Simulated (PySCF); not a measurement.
PySCF input (CCSD(T)/cc-pVDZ):

```python
from pyscf import gto, scf, mp, cc as ccmod

mol = gto.M(
    atom='''
    F     1.35220294    0.02690012   -0.15770586
    S    -0.03514699   -0.03522348    0.44455899
    F    -0.65725713    1.17090359   -0.22593232
    F    -0.63246229   -1.13518419   -0.40668892
    ''',
    basis='cc-pvdz',
    charge=1,
    spin=0,
    verbose=4,
)

mf = scf.RHF(mol)
mf.conv_tol = 1e-10
mf.max_cycle = 100
mf.kernel()
mp2 = mp.MP2(mf, frozen=8).run()
cc = ccmod.CCSD(mf, frozen=8)
cc.max_cycle = 100
cc.kernel()
et = cc.ccsd_t()
print(f'E(CCSD(T)) = {cc.e_tot + et:.9f}')
```

Output:

```
PySCF version 2.14.0

[INPUT] verbose = 4
[INPUT] num. atoms = 4
[INPUT] num. electrons = 42
[INPUT] charge = 1
[INPUT] spin (= nelec alpha-beta = 2S) = 0
[INPUT] symmetry False subgroup None
[INPUT] Mole.unit = angstrom
[INPUT] Symbol           X                Y                Z      unit          X                Y                Z       unit  Magmom
[INPUT]  1 F      1.352202940000   0.026900120000  -0.157705860000 AA    2.555293221432   0.050833859518  -0.298020883639 Bohr   0.0
[INPUT]  2 S     -0.035146990000  -0.035223480000   0.444558990000 AA   -0.066418185203  -0.066562730354   0.840094737313 Bohr   0.0
[INPUT]  3 F     -0.657257130000   1.170903590000  -0.225932320000 AA   -1.242035969118   2.212687103370  -0.426950207488 Bohr   0.0
[INPUT]  4 F     -0.632462290000  -1.135184190000  -0.406688920000 AA   -1.195180512215  -2.145187220036  -0.768530676695 Bohr   0.0

nuclear repulsion = 206.60998237904
number of shells = 20
number of NR pGTOs = 119
number of NR cGTOs = 60
basis = cc-pvdz
ecp = {}

******** <class 'pyscf.scf.hf.RHF'> ********
method = RHF
initial guess = minao
damping factor = 0
level_shift factor = 0
DIIS = <class 'pyscf.scf.diis.CDIIS'>
diis_start_cycle = 1
diis_space = 8
diis_damp = 0
SCF conv_tol = 1e-10
SCF conv_tol_grad = None
SCF max_cycles = 100
direct_scf = True
direct_scf_tol = 1e-13
Set gradient conv threshold to 1e-05
Initial guess from minao.
init E= -696.79101349913
  HOMO = -0.411692612755206  LUMO = 0.0446714634810661  gap/eV = 12.41830
cycle= 1 E= -695.239742799581  delta_E= 1.55  |g|= 0.901  |ddm|= 2.21
  HOMO = -0.927205362877547  LUMO = -0.28394923182322  gap/eV = 17.50389
cycle= 2 E= -695.376593796006  delta_E= -0.137  |g|= 0.461  |ddm|= 1.04
  HOMO = -0.877067301099981  LUMO = -0.190225640961713  gap/eV = 18.68991
cycle= 3 E= -695.41248170838  delta_E= -0.0359  |g|= 0.0873  |ddm|= 0.295
  HOMO = -0.862413805423553  LUMO = -0.1733922265897  gap/eV = 18.74923
cycle= 4 E= -695.414120260457  delta_E= -0.00164  |g|= 0.0213  |ddm|= 0.062
  HOMO = -0.863246390010742  LUMO = -0.171540342097285  gap/eV = 18.82228
cycle= 5 E= -695.414433793964  delta_E= -0.000314  |g|= 0.00574  |ddm|= 0.041
  HOMO = -0.863135895904862  LUMO = -0.171549250704029  gap/eV = 18.81903
cycle= 6 E= -695.414463329349  delta_E= -2.95e-05  |g|= 0.000918  |ddm|= 0.0157
  HOMO = -0.862911887129941  LUMO = -0.171329826487866  gap/eV = 18.81891
cycle= 7 E= -695.414463844446  delta_E= -5.15e-07  |g|= 0.000124  |ddm|= 0.00202
  HOMO = -0.862882658533371  LUMO = -0.171335527904825  gap/eV = 18.81796
cycle= 8 E= -695.414463851398  delta_E= -6.95e-09  |g|= 2.1e-05  |ddm|= 0.00023
  HOMO = -0.862880888532253  LUMO = -0.171335426107041  gap/eV = 18.81791
cycle= 9 E= -695.414463851677  delta_E= -2.79e-10  |g|= 5.23e-06  |ddm|= 3.6e-05
  HOMO = -0.862879543634773  LUMO = -0.171335012871554  gap/eV = 18.81789
cycle= 10 E= -695.414463851691  delta_E= -1.41e-11  |g|= 1.01e-06  |ddm|= 8.8e-06
  HOMO = -0.862879596141497  LUMO = -0.171335113252181  gap/eV = 18.81788
Extra cycle  E= -695.414463851693  delta_E= -1.36e-12  |g|= 4.46e-07  |ddm|= 1.19e-06
converged SCF energy = -695.414463851693

******** <class 'pyscf.mp.mp2.RMP2'> ********
nocc = 13, nmo = 52
frozen orbitals 8
E(RMP2) = -696.114274718487  E_corr = -0.699810866794205
E(SCS-RMP2) = -696.087808350976  E_corr = -0.673344499283616
E_corr(same-spin) = -0.192032931772419
E_corr(oppo-spin) = -0.507777935021786

******** <class 'pyscf.cc.ccsd.CCSD'> ********
CC2 = 0
CCSD nocc = 13, nmo = 52
frozen orbitals 8
max_cycle = 100
direct = 0
conv_tol = 1e-07
conv_tol_normt = 1e-05
diis_space = 6
diis_start_cycle = 0
diis_start_energy_diff = 1e+09
Init t2, MP2 energy = -696.114274711238  E_corr(MP2) -0.699810859545393
Init E_corr(CCSD) = -0.699810859545474
cycle = 1  E_corr(CCSD) = -0.686692363240266  dE = 0.0131184963  norm(t1,t2) = 0.077517
cycle = 2  E_corr(CCSD) = -0.707540733193024  dE = -0.02084837  norm(t1,t2) = 0.0255559
cycle = 3  E_corr(CCSD) = -0.706343714135392  dE = 0.00119701906  norm(t1,t2) = 0.0164061
cycle = 4  E_corr(CCSD) = -0.709037094702717  dE = -0.00269338057  norm(t1,t2) = 0.00622988
cycle = 5  E_corr(CCSD) = -0.709107931854677  dE = -7.0837152e-05  norm(t1,t2) = 0.00170336
cycle = 6  E_corr(CCSD) = -0.708931210826395  dE = 0.000176721028  norm(t1,t2) = 0.000632437
cycle = 7  E_corr(CCSD) = -0.70892422624553  dE = 6.98458087e-06  norm(t1,t2) = 0.000140063
cycle = 8  E_corr(CCSD) = -0.708935521372266  dE = -1.12951267e-05  norm(t1,t2) = 3.71063e-05
cycle = 9  E_corr(CCSD) = -0.708935940014419  dE = -4.18642153e-07  norm(t1,t2) = 1.76651e-05
cycle = 10  E_corr(CCSD) = -0.708935485041282  dE = 4.54973137e-07  norm(t1,t2) = 4.79328e-06
cycle = 11  E_corr(CCSD) = -0.708935551351529  dE = -6.63102476e-08  norm(t1,t2) = 1.72668e-06
CCSD converged
E(CCSD) = -696.1233994030442  E_corr = -0.7089355513515293
CCSD(T) correction = -0.0170531048574461
E(CCSD(T)) = -696.140452508
```
